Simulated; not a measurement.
The cluster Al2B2. Charge 0, multiplicity 1. Geometry PBE0-D4/def2-TZVP, basis def2-TZVP.

```xyz
4

B    -1.095   -0.253   -1.428
B     0.380   -0.274   -1.756
Al    0.660    0.486    2.939
Al    0.055    0.041    0.245
```

```csv
run,HOMO (eV),LUMO (eV)
A,-5.59,-3.29
B,-4.87,-4.10
C,-5.25,-3.74
D,-6.56,-2.17
E,-4.99,-4.05
```

Another isomer (triplet) lies 1.61 eV lower at PBE0-D4/def2-TZVP; other spin states weren't run for this one.

**Question.** The runs used CAM-B3LYP, PBE, PBE0, r2SCAN, r2SCANh. Estimate which is which.

**Answer.** A PBE0 (25 % exact exchange); B PBE (0 % exact exchange); C r2SCANh (10 % exact exchange); D CAM-B3LYP (range-separated); E r2SCAN (0 % exact exchange). Exact exchange lowers occupied and raises empty levels; among semilocal functionals meta-GGAs tend to open the gap a little, and such runs are hard to tell apart. The gap grows from 0.77 eV (PBE) to 4.40 eV (CAM-B3LYP). The restricted singlet is unstable towards broken spin symmetry in Hartree–Fock (as tested in another run); at PBE0-D4/def2-TZVP, PBE-D4/def2-TZVP, r2SCANh-D4/def2-TZVP, CAM-B3LYP-D4/def2-TZVP and others this wasn't settled.

Time and hardware: 5 timed runs behind this (inputs of 4 atoms) took 1.1 to 3.4 s of wall time each (median 2.1 s), on 2 threads of Arm Neoverse V2. The hosts were shared with other jobs. The program was a development build.
